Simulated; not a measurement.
Start from `C[CH](Cl)[GeH2][F]` and change one atom or group to get `[F][GeH2][CH2]Cl`.

PBE0-D4/def2-TZVP geometries, multiplicity 1. Each molecule was computed in one conformer, which needn't be the lowest.

Scalar relativity is left out up to krypton.

```json
{"property": "LUMO energy (ωB97M-V/def2-TZVPP) / eV", "`C[CH](Cl)[GeH2][F]`": "1.90"}
{"property": "HOMO energy (B3LYP/def2-TZVPP) / eV", "`C[CH](Cl)[GeH2][F]`": "-7.96"}
{"property": "size of the dipole moment (PBE/def2-TZVPP) / D", "`C[CH](Cl)[GeH2][F]`": "0.82"}
{"property": "HOMO–LUMO gap (PBE/def2-TZVPP) / eV", "`C[CH](Cl)[GeH2][F]`": "5.83"}
{"property": "size of the dipole moment (B3LYP/def2-TZVPP) / D", "`C[CH](Cl)[GeH2][F]`": "0.81"}
{"property": "size of the dipole moment (ωB97M-V/def2-TZVPP) / D", "`C[CH](Cl)[GeH2][F]`": "0.75"}
```

What does the change do to each property? (An estimate is asked.)

The calculation gave: 
| property | `[F][GeH2][CH2]Cl` | shift |
| --- | --- | --- |
| LUMO energy (ωB97M-V/def2-TZVPP) / eV | 1.80 | -0.10 |
| HOMO energy (B3LYP/def2-TZVPP) / eV | -7.99 | -0.03 |
| size of the dipole moment (PBE/def2-TZVPP) / D | 2.66 | 1.84 |
| HOMO–LUMO gap (PBE/def2-TZVPP) / eV | 5.88 | 0.05 |
| size of the dipole moment (B3LYP/def2-TZVPP) / D | 2.82 | 2.01 |
| size of the dipole moment (ωB97M-V/def2-TZVPP) / D | 2.83 | 2.08 |

Dipoles are sizes alone; their direction can turn.

B3LYP here is the variant with VWN-RPA as its local correlation; programs differ in this.

Positive LUMOs are unbound, so they and the gaps depend on the basis.

Wall-clock times of runs on species here (8 to 11 atoms): PBE0-D4/def2-TZVPP single point (2 runs), 2.7 to 6.5 s each on 2 to 4 threads; wB97M-V/def2-TZVPP single point (2 runs), 9 to 21 s each on 2 to 4 threads; PBE0-D4/def2-TZVP relaxation (2 runs), 14 to 20 s each on 2 to 4 threads, plus one NVIDIA H100 GPU for one of the runs. They ran on AMD EPYC 7R13 or Arm Neoverse V1. The hosts and some GPUs were shared, and the program was a development build.
